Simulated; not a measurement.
# Abstraction of Cl: SiH2(SiH3)Cl + CHBrCl → SiH3(SiH2) + CHBrCl2

Species: SiH2(SiH3)Cl, singlet; CHBrCl `Cl[CH]Br`, doublet; SiH3(SiH2), doublet; CHBrCl2 (bromodichloromethane) `ClC(Cl)Br`, singlet. A radical takes Cl: the energy is the difference in strength between the Si–Cl bond broken and the C–Cl bond made.

Shapes, held fixed at every level: PBE0-D4/def2-TZVP. Programs: an electronic-structure code. The zero-point and thermal change to 298 K, harmonic and unscaled (PBE0-D4/def2-TZVP), is +0.8 kJ/mol.

Question: Estimate ΔH(298 K) of this reaction.

Answer: The highest level, CCSD(T)/def2-TZVPP, gives ΔH(298 K) = +128.2 kJ/mol; the levels span +114.0 to +147.5. The column of differences is taken from that level and isn't an error. No measured value is set beside it here. Open shells run unrestricted. Relativity is left out for Br. Outer-core shells of Br are correlated in most correlated rows, in sets that cover them unevenly. Core time is wall time times threads, on shared x86 and Arm servers, and rough.

```csv
level,kind,ΔH(298 K) (kJ/mol),less CCSD(T)/def2-TZVPP,core time (sum over the molecules)
MP2/def2-TZVPP,perturbation theory,+119.1,-9.1,–
SPW92/def2-TZVPP,LDA,+114.0,-14.2,14 s
BHLYP-D4/def2-TZVPP,global hybrid,+147.5,+19.3,30 s
B2PLYP/def2-TZVPP,double hybrid,+135.8,+7.6,45 s
CCSD(T)/def2-SVP,coupled cluster or CI,+120.1,-8.1,22 s
CCSD/def2-SVP,coupled cluster or CI,+124.5,-3.7,–
CCSD(T)/def2-TZVPP,coupled cluster or CI,+128.2,0.0,6.3 min
```

Cost: 24 timed runs behind this (inputs of 4 to 8 atoms) took 1.2 to 87 s of wall time each (median 4.3 s), on 2 to 4 threads of Arm Neoverse V1 (where recorded). For example: CCSD(T)/def2-SVP single point (4 runs), 1.2 to 5 s each; PBE0-D4/def2-TZVP vibrational analysis (4 runs), 32 to 85 s each. Each time covers all that its run computed. Some hosts were shared with other jobs. The program was a development build.
